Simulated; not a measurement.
A structure relaxed at PBE-D4/def2-SVP, charge 0, singlet:

```xyz
21

Br   -1.7557   -2.8827    3.0198
C     1.4569   -0.1124   -1.1475
C     1.9019    0.8630   -2.0478
C     1.2886    2.1162   -2.2186
C     0.1537    2.5127   -1.4901
C    -0.4813    1.7147   -0.5310
C     0.1931   -0.6269    2.7681
C    -1.8748   -2.1346    0.1260
C    -2.1479   -0.1250    1.7555
C     0.5336   -2.5265    1.0236
Mn   -0.7774   -1.2769    1.3382
O     0.7906   -0.2340    3.6752
O    -2.5678   -2.6838   -0.6171
O    -3.0095    0.6019    2.0178
O     1.3594   -3.3123    0.8234
P     0.0732    0.1206   -0.1255
H     1.9909   -1.0728   -1.0753
H     2.7875    0.6281   -2.6615
H     1.7151    2.8162   -2.9522
H    -0.2653    3.5144   -1.6823
H    -1.3649    2.1003    0.0014
```

(1) Give its formula, name or SMILES and point group.

(2) Summarise the bond lengths by kind (pairs closer than 1.2 times the sum of covalent radii, bridged metal pairs left out).

Results:

(1) trans-MnBr(phosphinine)(CO)4 (C₉H₅BrMnO₄P). Point group C2 (tolerance 0.1 Å).

(2) 4 × C–C 1.40 to 1.41 Å; 4 × C–O 1.16 Å; 4 × C–Mn 1.84 to 1.85 Å; 2 × C–P 1.74 Å; 1 × Mn–P 2.20 Å; 1 × Br–Mn 2.52 Å; 5 × C–H 1.10 Å. The metal has 6 neighbours: Br 2.52 Å, C 1.85 Å, C 1.85 Å, C 1.84 Å, C 1.84 Å, P 2.20 Å.

The restricted singlet is unstable towards broken spin symmetry in Hartree–Fock (as tested in another run); at PBE-D4/def2-SVP this wasn't settled. Another isomer (singlet) lies 0.26 eV lower at PBE0-D4/def2-TZVP; other spin states weren't run for this one.

Cost: the PBE-D4/def2-SVP relaxation behind this (21 atoms in its input) took 15 s (wall time) on one NVIDIA H100 GPU, with 2 threads of AMD EPYC 7R13. Command: `dft run in.yaml --threads 2 --pin off --events-out ev --progress --plain --max-ram 31744MiB --backend cuda --devices 0, --max-vram 18GiB`. The host and GPU were shared, and the program was a development build.
